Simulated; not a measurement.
Es81+, 18 electrons, occupied as [Ar] (the NIST ground configuration). Method: Dirac Kohn-Sham, exchange-only PBE, spin-unpolarised, spherical densities, finite nucleus; Fermi nuclear charge, rms radius 5.85 fm (estimated from 0.836 A^(1/3) + 0.57 fm); computed with a radial shooting solver on a logarithmic mesh with Libxc functionals.

Spin-orbit splittings of the eigenvalues, e(l+1/2) - e(l-1/2), with zeta = 2 splitting/(2l+1) and mean radii in bohr:

shell	occ.	splitting (eV)	zeta (eV)	<r> j=l-1/2	<r> j=l+1/2
2p	6	5631	3754	0.03995	0.05091
3p	6	1510	1006	0.1157	0.1326

Time and hardware: the calculation behind this took 0.05 s of wall time on one thread (processor not recorded).
